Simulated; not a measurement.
Effect of the nuclear size on neutral tennessine, [Rn] 5f14 6d10 7s2 7p5. All-electron calculation, Dirac Kohn-Sham, BLYP, spin-unpolarised, spherical densities, finite nucleus; open shells fill j = l - 1/2 first; Fermi nuclear charge, rms radius 6.13 fm. Program: a radial shooting solver on a logarithmic mesh with Libxc functionals. The rms radius is varied about that value; shifts are against it.

rms radius (fm)  total energy shift (eV)  density at nucleus (e/bohr^3)  1s1/2 shift (meV)  2s1/2 shift (meV)  6s1/2 shift (meV)  6p1/2 shift (meV)  7s1/2 shift (meV)  7p1/2 shift (meV)  7p3/2 shift (meV)
5.3321                             -1110                      6.425e+07            -384000             -87400               -495              -89.6              -80.6              -8.85               3.50
5.8347                              -411                      5.846e+07            -142000             -32200               -182              -33.1              -29.6              -3.27               1.29
6.1289                                 0                      5.553e+07              0.000              0.000              0.000              0.000              0.000              0.000              0.000
6.515                                538                      5.208e+07             186000              42100                238               43.5               38.7               4.30              -1.70
7.1953                              1480                      4.692e+07             512000             116000                656                120                107               11.9              -4.69

Slopes of the eigenvalues against <r^2> in GHz/fm^2, as finite differences over the two radii next to the reference (eigenvalue slopes, not the field-shift constants of lines): 1s1/2 9420000, 2s1/2 2140000, 6s1/2 12100, 6p1/2 2210, 7s1/2 1970, 7p1/2 218, 7p3/2 -86.0.

Time and hardware: 5 timed runs behind this took 0.29 s of wall time each, on one thread (processor not recorded).
